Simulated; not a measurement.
Reactions of `C=C(N)S[SiH3]`.

Computed with an electronic-structure code on PBE0-D4/def2-TZVP structures; ΔE is electronic, products minus reactants. CBS: MP2 limit from def2 TZ/QZ plus the TZ coupled-cluster correction, frozen cores. This one scheme is used for every species. Functionals use def2-TZVPP. Elements past krypton have def2 core potentials. For Br, I outer-core shells are correlated without core-valence functions, which leaves a few kJ/mol of doubt a bond. Scalar relativity is left out up to krypton. Each species was taken in one conformer, which may not be the lowest.

| reaction | CCSD(T)/CBS(def2) (kJ/mol) |
| --- | --- |
| `C=C(N)S[SiH3]` + `CI` → `C=C(N)CI` + `[SiH3]S` | ? |
| `C=C(N)S[SiH3]` + `SC1CO1` → `[SiH3]SC1CO1` + `C=C(N)S` | 3 |
| `C=C(N)S[SiH3]` + `CN[SiH2]F` → `CN([SiH3])[SiH2]F` + `C=C(N)S` | 11 |
| `C=C(N)S[SiH3]` + `OC(F)[SiH3]` → `FC([SiH3])O[SiH3]` + `C=C(N)S` | -20 |
| `C=C(N)S[SiH3]` + `N[SiH2][SiH3]` → `N[SiH2][SiH2][SiH3]` + `C=C(N)S` | 53 |
| `C=C(N)S[SiH3]` + `C=C(N)Br` → `C=C(Br)N[SiH3]` + `C=C(N)S` | 11 |
| `C=C(N)S[SiH3]` + HBr → `C=C(N)Br` + `[SiH3]S` | 17 |
| `C=C(N)S[SiH3]` + `O[Si]O` → `O[Si]O[SiH3]` + `C=C(N)S` | ? |

Problem. Fill in the missing values. (An estimate is asked.)

Solution. The calculation gave: `C=C(N)S[SiH3]` + `CI` → `C=C(N)CI` + `[SiH3]S`: -18.4 kJ/mol; `C=C(N)S[SiH3]` + `O[Si]O` → `O[Si]O[SiH3]` + `C=C(N)S`: -34.6 kJ/mol.

Largest T1 diagnostic: 0.015, for `O[Si]O`.

Wall-clock times of runs on species here (2 to 13 atoms): PBE0-D4/def2-TZVPP single point (18 runs), 0.5 to 7.5 s each; PBE0-D4/def2-TZVP vibrational analysis (11 runs), 3.5 s to 3.2 min each. They ran on 2 to 4 threads of various AMD EPYC, Arm Neoverse and Intel Xeon processors (where recorded). Some hosts were shared, and the program was a development build.
